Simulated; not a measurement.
Consider the ligand exchange at a B–C bond: `BC=C=C=C` + `O[SiH](S)Cl` → `BO[SiH](S)Cl` + `C=C=C=C`.

Isolated molecules relaxed with PBE0-D4/def2-TZVP; ΔE leaves out vibrations. CBS: MP2 limit from def2 TZ/QZ plus the TZ coupled-cluster correction, frozen cores. DFT in def2-TZVPP. B3LYP here is the variant with VWN-RPA as its local correlation; programs differ in this. One conformer a species, not always the lowest.

`BC=C=C=C`:

```xyz
10

B     0.935    1.959   -0.724
C     0.405    1.234    0.518
C    -0.079    0.003    0.425
C    -0.532   -1.167    0.299
C    -1.004   -2.385    0.169
H     0.910    1.406   -1.783
H     1.370    3.070   -0.636
H     0.408    1.697    1.504
H    -1.024   -2.882   -0.796
H    -1.389   -2.936    1.022
```

`O[SiH](S)Cl`:

```xyz
7

O    -0.999    0.229    1.338
Si   -0.109    0.421   -0.011
S    -0.232   -1.365   -1.159
Cl    1.868    0.796    0.401
H    -0.823   -0.535    1.890
H    -0.650    1.612   -0.686
H     0.945   -1.158   -1.773
```

`BO[SiH](S)Cl`:

Z-matrix (Å, degrees):
```
Si
O 1 1.635
Cl 1 2.046 2 111.7
S 1 2.115 2 104.9 3 -120.9
H 1 1.473 2 108.4 3 117.5
B 2 1.352 1 138.3 3 7.3
H 4 1.345 1 92.9 2 175.1
H 6 1.199 2 120.1 1 -2.0
H 6 1.197 2 117.3 1 178.2
```

`C=C=C=C`:

Cartesian coordinates in Å:
```
C 1.825 0.663 -0.032
C 0.594 0.216 -0.010
C -0.594 -0.216 0.010
C -1.825 -0.663 0.032
H 2.173 1.390 0.696
H 2.536 0.321 -0.777
H -2.536 -0.322 0.778
H -2.174 -1.389 -0.696
```

```json
{"level": "PBE-D4", "ΔE (kJ/mol)": "-85.7", "difference from CCSD(T)/CBS": "9.0"}
{"level": "r2SCAN-D4", "ΔE (kJ/mol)": "-89.9", "difference from CCSD(T)/CBS": "4.8"}
{"level": "PBE0-D4", "ΔE (kJ/mol)": "-88.7", "difference from CCSD(T)/CBS": "6.0"}
{"level": "B3LYP-D4", "ΔE (kJ/mol)": "-96.0", "difference from CCSD(T)/CBS": "-1.3"}
{"level": "ωB97X-V", "ΔE (kJ/mol)": "-96.1", "difference from CCSD(T)/CBS": "-1.4"}
{"level": "ωB97M-V", "ΔE (kJ/mol)": "-95.8", "difference from CCSD(T)/CBS": "-1.1"}
{"level": "B2PLYP", "ΔE (kJ/mol)": "-94.2", "difference from CCSD(T)/CBS": "0.5"}
{"level": "PBE", "ΔE (kJ/mol)": "-84.5", "difference from CCSD(T)/CBS": "10.2"}
{"level": "r2SCAN", "ΔE (kJ/mol)": "-89.5", "difference from CCSD(T)/CBS": "5.2"}
{"level": "PBE0", "ΔE (kJ/mol)": "-87.5", "difference from CCSD(T)/CBS": "7.2"}
{"level": "B3LYP", "ΔE (kJ/mol)": "-94.0", "difference from CCSD(T)/CBS": "0.7"}
{"level": "HF/def2-TZVPP", "ΔE (kJ/mol)": "-103.1", "difference from CCSD(T)/CBS": "-8.4"}
{"level": "MP2/def2-TZVPP", "ΔE (kJ/mol)": "-92.0", "difference from CCSD(T)/CBS": "2.7"}
{"level": "SCS-MP2/def2-TZVPP", "ΔE (kJ/mol)": "-95.4", "difference from CCSD(T)/CBS": "-0.7"}
{"level": "CCSD/def2-TZVPP", "ΔE (kJ/mol)": "-98.4", "difference from CCSD(T)/CBS": "-3.7"}
{"level": "CCSD(T)/def2-TZVPP", "ΔE (kJ/mol)": "-96.4", "difference from CCSD(T)/CBS": "-1.7"}
{"level": "HF/def2-QZVPP", "ΔE (kJ/mol)": "-104.0", "difference from CCSD(T)/CBS": "-9.3"}
{"level": "MP2/def2-QZVPP", "ΔE (kJ/mol)": "-91.4", "difference from CCSD(T)/CBS": "3.3"}
{"level": "SCS-MP2/def2-QZVPP", "ΔE (kJ/mol)": "-94.7", "difference from CCSD(T)/CBS": "0.0"}
{"level": "HF/CBS(def2)", "ΔE (kJ/mol)": "-104.1", "difference from CCSD(T)/CBS": "-9.4"}
{"level": "MP2/CBS(def2)", "ΔE (kJ/mol)": "-90.4", "difference from CCSD(T)/CBS": "4.3"}
{"level": "CCSD/CBS(def2)", "ΔE (kJ/mol)": "-96.7", "difference from CCSD(T)/CBS": "-2.0"}
{"level": "CCSD(T)/CBS", "ΔE (kJ/mol)": "-94.7", "difference from CCSD(T)/CBS": "0"}
```

Largest T1 diagnostic among the species: 0.014.

From PBE to PBE0 (25 % exact exchange), in def2-TZVPP and without D4, ΔE moves by −3.0 kJ/mol. In def2-TZVPP, CCSD(T) changes the Hartree–Fock value by +6.8 kJ/mol (the triples alone add +2.0 kJ/mol) and MP2 changes it by +11.1 kJ/mol.

CCSD(T)/CBS has its own doubt, a few kJ/mol and more with outer-core shells, so smaller differences from it don't rank the levels.

Wall times of runs on species here (7 to 10 atoms): PBE-D4/def2-TZVPP single point (4 runs), 0.95 to 3.1 s each on 2 to 4 threads; B3LYP-D4/def2-TZVPP single point (4 runs), 1.7 to 6 s each on 2 to 4 threads; wB97X-V/def2-TZVPP single point (4 runs), 2.5 to 11 s each on 2 to 4 threads; B97M-V/def2-TZVPP single point (3 runs), 4.8 to 12 s each on 2 threads; PBE0-D4/def2-TZVP relaxation (4 runs), 11 to 45 s each on 2 to 4 threads; PBE0-D4/def2-TZVP vibrational analysis (3 runs), 62 s to 2.3 min each on 2 threads. They ran on various AMD EPYC and Arm Neoverse processors. The hosts were shared, so the times are rough. The program was a development build.
